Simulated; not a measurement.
Pu3+, 91 electrons, occupied as [Rn] 5f5 (the NIST ground configuration).

All-electron calculation, scalar-relativistic Kohn-Sham, PBE, spin-unpolarised, spherical densities, finite nucleus; Fermi nuclear charge, rms radius 5.8948 fm. Program: a radial shooting solver on a logarithmic mesh with Libxc functionals.

Energy parts (hartree):
part                       energy
total                 -29547.6978
kinetic                35016.2316
electron-nucleus      -74953.6988
Hartree                10879.5059
exchange-correlation    -489.7366

Orbitals (lengths in bohr, moments of r in powers of bohr; r(max) is where P^2 peaks; r(90%) holds 90 % of the orbital's charge):
orbital,occ.,eigenvalue (hartree),r(max),<r>,<r^2>,r(90%)
1s,2,-4490.845,0.007817,0.01323,0.0002464,0.0245
2s,2,-847.5166,0.04673,0.05549,0.003670,0.0868
2p,6,-699.4570,0.04016,0.05199,0.003316,0.0851
3s,2,-216.2142,0.1324,0.1432,0.02350,0.210
3p,6,-175.3038,0.1357,0.1479,0.02540,0.221
3d,10,-140.8460,0.1110,0.1347,0.02119,0.208
4s,2,-56.50132,0.2945,0.3094,0.1080,0.442
4p,6,-43.14042,0.3157,0.3340,0.1266,0.482
4d,10,-30.05473,0.3185,0.3462,0.1378,0.511
4f,14,-16.33417,0.2756,0.3404,0.1353,0.526
5s,2,-13.39548,0.6086,0.6394,0.4567,0.901
5p,6,-9.21649,0.6769,0.7204,0.5822,1.02
5d,10,-4.90889,0.7620,0.8413,0.8035,1.22
6s,2,-2.76501,1.288,1.400,2.185,1.98
6p,6,-1.75376,1.537,1.711,3.280,2.45
5f,5,-1.04199,0.9791,1.292,2.019,2.06

The highest occupied level is 5f at -28.354 eV. The electron density at the nucleus is 8.026e+06 e/bohr^3 (large components only).

Cost: the run behind this took 0.19 s of wall time on one thread (processor not recorded).
